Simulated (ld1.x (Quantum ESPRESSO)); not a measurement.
# PBE ultrasoft dataset for U (Z = 92), scalar-relativistic all-electron reference.

| Quantity | Value |
| --- | --- |
| Element | uranium (U) |
| Generator | ld1.x (Quantum ESPRESSO) 7.5 |
| Type | ultrasoft |
| Functional | PBE |
| Relativity | scalar-relativistic |
| Frozen core | [Xe] 4f14 5d10 |
| Valence charge | 14 |
| Reference configuration | 5f3 6s2 6p6 6d2 7s1 7p0 |
| Partial waves | 6s (bound): rcut 2.00, rcutus 2.45 bohr; 7s (bound): rcut 2.00, rcutus 2.45 bohr; 6p (bound): rcut 2.35, rcutus 3.00 bohr; 7p (bound, empty): rcut 2.35, rcutus 3.00 bohr; 6d (bound): rcut 2.35, rcutus 2.70 bohr; 6d channel at 0.2 Ry: rcut 2.35, rcutus 2.70 bohr; 5f (bound): rcut 1.30, rcutus 1.55 bohr; 5f channel at 1.85 Ry: rcut 1.30, rcutus 1.55 bohr |
| Local potential | all-electron potential smoothed inside 1.90 bohr (lloc = -1) |
| Core correction | Bessel-smoothed model core inside 1.10 bohr |
| Augmentation charge | PSQ, radius 1.05 bohr |

What the tests gave:

- Configuration tests: test run stopped at test 4 of 7 (negative rho)
- Lowest eigenvalue of the overlap operator: -0.17 (p channel); it is negative, so in a basis up to 400 Ry S is not positive definite and the file is unfit for use
- Density cutoff estimated by the generator: 494 Ry

The ghost test of this file was not conclusive. Its overlap operator is not positive definite in a basis up to 400 Ry (lowest eigenvalue p -0.17), so the file is unfit for use: the generalised eigenproblem breaks down once the basis is large enough, and its test numbers describe a broken file.

Generation and tests took about 1.9 s on one core of a shared server CPU.
